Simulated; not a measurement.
Program: an electronic-structure code. Geometries: PBE0-D4/def2-TZVP. ΔE: electronic, gas phase. CBS: MP2 limit from def2 TZ/QZ plus the TZ coupled-cluster correction, frozen cores. Functionals use def2-TZVPP. For Br outer-core shells are correlated without core-valence functions, which leaves a few kJ/mol of doubt a bond. Scalar relativity is left out up to krypton. One conformer a species, not always the lowest.

Consider the redistribution: `S=C[SiH2]Br` + `C[O][AlH2]` → `C[SiH2]Br` + `[AlH2][O]C=S`.

`S=C[SiH2]Br`:

Z-matrix (Å, degrees):
```
Si
C 1 1.877
Br 1 2.224 2 110.4
H 1 1.479 2 109.1 3 119.0
H 1 1.479 2 109.1 3 -119.1
S 2 1.609 1 117.0 3 179.0
H 2 1.093 1 122.1 3 -1.2
```

`C[O][AlH2]`:

```xyz
8

C    -0.136   -0.134    1.247
O     0.635   -0.016    0.088
Al    0.273    0.166   -1.549
H     0.091   -1.077    1.755
H    -1.214   -0.110    1.041
H     0.095    0.683    1.938
H    -1.248    0.229   -1.990
H     1.504    0.260   -2.530
```

`C[SiH2]Br`:

```xyz
8

C     0.573   -0.112   -0.838
Si   -0.531   -0.070    0.656
Br   -0.296    1.882    1.707
H     0.461   -1.069   -1.356
H     1.619    0.004   -0.548
H     0.315    0.690   -1.532
H    -0.178   -1.132    1.629
H    -1.962   -0.192    0.284
```

`[AlH2][O]C=S`:

Z-matrix (Å, degrees):
```
Al
O 1 1.725
H 1 1.577 2 116.7
H 1 1.569 2 114.9 3 -180.0
C 2 1.319 1 132.6 3 -0.0
S 5 1.612 2 125.1 1 180.0
H 5 1.097 2 114.2 1 0.0
```

```
       species  revPBE energy (Eh)
 `S=C[SiH2]Br`         -3301.43712
  `C[O][AlH2]`          -358.75037
   `C[SiH2]Br`         -2904.54554
`[AlH2][O]C=S`          -755.67746
```

Work out ΔE.

ΔE = (-2904.54554) + (-755.67746) − (-3301.43712) − (-358.75037) = -0.03551 Eh = -22.3 kcal/mol. CCSD(T)/CBS gives -19.6 kcal/mol.

Largest T1 diagnostic among the species: 0.018.

Leaving LDA and LC-ωPBE aside and taking each functional with its dispersion term where it has one, the values, not all of them listed here, spread over 2.8 kcal/mol, from r2SCAN-D4 to BLYP-D4. LDA lies −1.6 kcal/mol from PBE without D4.

Wall times of runs on species here (7 to 8 atoms): BLYP-D4/def2-TZVPP single point (4 runs), 0.7 to 3.3 s each; LC-wPBE/def2-TZVPP single point (3 runs), 0.9 to 4.5 s each; PBE0-D4/def2-TZVPP single point (4 runs), 0.9 to 5.5 s each; PBE0-D4/def2-TZVP relaxation (4 runs), 7 to 42 s each; CCSD(T)/def2-TZVPP single point (4 runs), 10 s to 2.4 min each; PBE0-D4/def2-TZVP vibrational analysis (4 runs), 27 s to 3 min each. They ran on 2 to 4 threads of various AMD EPYC and Arm Neoverse processors (where recorded). Some hosts were shared with other jobs. The program was a development build.
